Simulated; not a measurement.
Species: Tc3+. Configuration: [Ar] 3d10 4s1 4p6 4d4 5d1 (not the ground configuration). All-electron calculation, Dirac Kohn-Sham, PBEsol, spin-unpolarised, spherical densities, finite nucleus; open shells are shared between the two j in proportion to 2j + 1; Fermi nuclear charge, rms radius 4.4112 fm. Program: a radial shooting solver on a logarithmic mesh with Libxc functionals.

Normalised radial functions P(r) = r R(r) (large component), r in bohr:

r,4p3/2,5d3/2
0.004356,0.0068,0.0000
0.005071,0.0090,0.0000
0.005857,0.0118,0.0001
0.006818,0.0156,0.0001
0.007874,0.0202,0.0001
0.009094,0.0261,0.0002
0.01059,0.0342,0.0003
0.01223,0.0438,0.0005
0.01412,0.0559,0.0007
0.01644,0.0718,0.0010
0.01898,0.0902,0.0015
0.0221,0.1138,0.0023
0.02552,0.1403,0.0033
0.02948,0.1708,0.0048
0.03432,0.2071,0.0070
0.03963,0.2442,0.0099
0.04614,0.2843,0.0142
0.05328,0.3202,0.0198
0.06154,0.3497,0.0272
0.07164,0.3681,0.0375
0.08273,0.3669,0.0498
0.09555,0.3405,0.0650
0.1112,0.2789,0.0840
0.1285,0.1850,0.1044
0.1495,0.0497,0.1270
0.1727,-0.1048,0.1477
0.1995,-0.2692,0.1647
0.2322,-0.4283,0.1752
0.2682,-0.5361,0.1739
0.3097,-0.5739,0.1582
0.3605,-0.5148,0.1232
0.4164,-0.3571,0.0718
0.4847,-0.0958,0.0005
0.5598,0.2097,-0.0779
0.6465,0.5257,-0.1587
0.7527,0.8149,-0.2351
0.8692,1.0004,-0.2868
1.012,1.0717,-0.3065
1.169,1.0200,-0.2832
1.35,0.8764,-0.2155
1.571,0.6697,-0.0990
1.815,0.4666,0.0441
2.096,0.2910,0.2030
2.44,0.1551,0.3655
2.818,0.0745,0.4920
3.28,0.0293,0.5760
3.788,0.0102,0.5903
4.375,0.0029,0.5342
5.093,0.0006,0.4156
5.882,0.0001,0.2843
6.793,0.0000,0.1681
7.908,0.0000,0.0805
9.133,0.0000,0.0329
10.63,0.0000,0.0101
12.28,0.0000,0.0026

4p3/2: eigenvalue -83.816 eV, 2 radial nodes at r = 0.157, 0.508 bohr, <r> = 1.14 bohr, 90 % of the charge inside 1.68 bohr. 5d3/2: eigenvalue -15.743 eV, 2 radial nodes at r = 0.485, 1.74 bohr, <r> = 3.88 bohr, 90 % of the charge inside 5.54 bohr.

Time and hardware: the run behind this took 0.13 s of wall time on one thread (processor not recorded).
